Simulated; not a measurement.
Reaction (formal exchange of groups at the Si–C bond): `N[SiH2]C[SeH]` + `CCCF` → `N[SiH2]CCF` + `CC[SeH]`

Gas-phase electronic energies from the program, PBE0-D4/def2-TZVP geometries. CCSD(T)/CBS adds triple-zeta CCSD(T) − MP2 to the extrapolated MP2 energy (def2 sets, frozen cores). Functionals use def2-TZVPP. B3LYP here is the variant with VWN-RPA as its local correlation; programs differ in this. For Se outer-core shells are correlated without core-valence functions, which leaves a few kJ/mol of doubt a bond. Scalar relativity is left out up to krypton. Each species was taken in one conformer, which may not be the lowest.

```tsv
level	ΔE (kJ/mol)	difference from CCSD(T)/CBS
PBE-D4	9.6	-1.5
r2SCAN-D4	9.9	-1.2
PBE0-D4	10.2	-0.9
B3LYP-D4	10.4	-0.7
ωB97X-V	9.8	-1.3
ωB97M-V	10.7	-0.4
B2PLYP	8.6	-2.5
PBE	7.3	-3.8
r2SCAN	9.5	-1.6
PBE0	8.2	-2.9
B3LYP	6.5	-4.6
HF/def2-TZVPP	7.6	-3.5
MP2/def2-TZVPP	11.2	0.1
SCS-MP2/def2-TZVPP	10.3	-0.8
CCSD/def2-TZVPP	10.3	-0.8
CCSD(T)/def2-TZVPP	10.9	-0.2
HF/def2-QZVPP	7.3	-3.8
MP2/def2-QZVPP	11.2	0.1
SCS-MP2/def2-QZVPP	10.2	-0.9
HF/CBS(def2)	7.2	-3.9
MP2/CBS(def2)	11.4	0.3
CCSD/CBS(def2)	10.5	-0.6
CCSD(T)/CBS	11.1	0
```

Largest T1 diagnostic among the species: 0.010.

In def2-TZVPP, CCSD(T) changes the Hartree–Fock value by +3.2 kJ/mol (the triples alone add +0.6 kJ/mol) and MP2 changes it by +3.6 kJ/mol. The D4 term adds +3.9 kJ/mol with B3LYP and +2.0 kJ/mol with PBE0; it sums over pairs of atoms, weighted by their polarisabilities, and B3LYP, whose exchange is more repulsive, gets the larger term.

CCSD(T)/CBS has its own doubt, a few kJ/mol and more with outer-core shells, so smaller differences from it don't rank the levels.

Wall times of runs on species here (9 to 13 atoms): PBE-D4/def2-TZVPP single point (4 runs), 1.7 to 3.4 s each; r2SCAN-D4/def2-TZVPP single point (4 runs), 2.6 to 7 s each; PBE0-D4/def2-TZVP relaxation (4 runs), 10 to 34 s each; CCSD(T)/def2-TZVPP single point (4 runs), 36 s to 4.6 min each. They ran on 2 to 4 threads of Arm Neoverse V1 or Intel Xeon Platinum 8175M (where recorded). Some hosts were shared, and the program was a development build.
